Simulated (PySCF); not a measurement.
1,1-difluoro-2-methylprop-1-ene (C₄H₆F₂), SMILES C(=C(F)F)(C)C.

Coordinates come from a PBE0-D3(BJ)/def2-SVP optimisation.

Two levels are set side by side: TDDFT-PBE/def2-SVPD (PySCF) and TDDFT-LC-ωPBE/def2-SVPD (PySCF). Vertical, same geometry. The lowest singlet is HOMO→LUMO+1 100 % with PBE and HOMO→LUMO 83 % with the other functional; states are paired by order. Differences are taken from unrounded values.

```csv
quantity,TDDFT-LC-ωPBE
lowest singlet excitation (eV),7.02
lowest triplet excitation (TDA) (eV),4.36
first bright state (f over 0.05) (eV),7.76
its oscillator strength,0.49
```

**Question.** What does TDDFT-PBE give, and how far is it from TDDFT-LC-ωPBE? (Estimate from the structure and the level; the computed values follow.)

**Answer.** 
```
quantity                               TDDFT-PBE  TDDFT-PBE minus TDDFT-LC-ωPBE
-------------------------------------  ---------  -----------------------------
lowest singlet excitation (eV)              5.56                          -1.45
lowest triplet excitation (TDA) (eV)        4.56                           0.20
first bright state (f over 0.05) (eV)       7.11                          -0.65
its oscillator strength                     0.35                          -0.14
```

A lower first singlet is the usual sign of a functional without exact exchange. Differences between two approximate levels are no errors against the true value.

Rough cost on one machine, each run with all the roots and properties that it gave: TDDFT-LC-ωPBE against TDDFT-PBE about 6 times.
